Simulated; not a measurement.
Consider the formal exchange of groups at a B–C bond: `BC(Cl)CC` + `C[NH][AlH][Cl]` → `B[NH][AlH][Cl]` + `CCC(C)Cl`.

Calculated with an electronic-structure code (gas phase, PBE0-D4/def2-TZVP geometries, no zero-point term in ΔE). CCSD(T)/CBS is the MP2 limit (def2-TZVPP, def2-QZVPP) plus CCSD(T) − MP2 in def2-TZVPP, frozen cores. Functionals use def2-TZVPP. B3LYP here is the variant with VWN-RPA as its local correlation; programs differ in this. One conformer a species, not always the lowest. Close contacts that the SMILES don't draw, and that count in the energies: Cl···B 2.13 Å in `BC(Cl)CC`; H···Al 1.99 Å in `B[NH][AlH][Cl]`.

```
             level  ΔE (eV)
         r2SCAN-D4    -1.68
              PBE0    -1.64
             B3LYP    -1.60
SCS-MP2/def2-TZVPP    -1.67
   CCSD/def2-TZVPP    -1.68
     HF/def2-QZVPP    -1.67
    MP2/def2-QZVPP    -1.71
     MP2/CBS(def2)    -1.72
```

What does CCSD(T)/CBS give? (Best estimate.)

The calculation gave: -1.71 eV. The listed levels differ from it by 0.03, 0.07, 0.11, 0.04, 0.03, 0.04, 0.00, -0.01 eV.

Largest T1 diagnostic among the species: 0.012.

From PBE to PBE0 (25 % exact exchange), in def2-TZVPP and without D4, ΔE moves by −0.06 eV.

CCSD(T)/CBS has its own doubt, a few kJ/mol and more with outer-core shells, so smaller differences from it don't rank the levels.

Wall-clock times of runs on species here (8 to 14 atoms): PBE0-D4/def2-TZVPP single point (4 runs), 2.2 to 6.5 s each; PBE0-D4/def2-TZVP vibrational analysis (3 runs), 60 s to 4.2 min each. They ran on 2 to 4 threads of various Arm Neoverse and Intel Xeon processors (where recorded). Some hosts were shared with other jobs. The program was a development build.
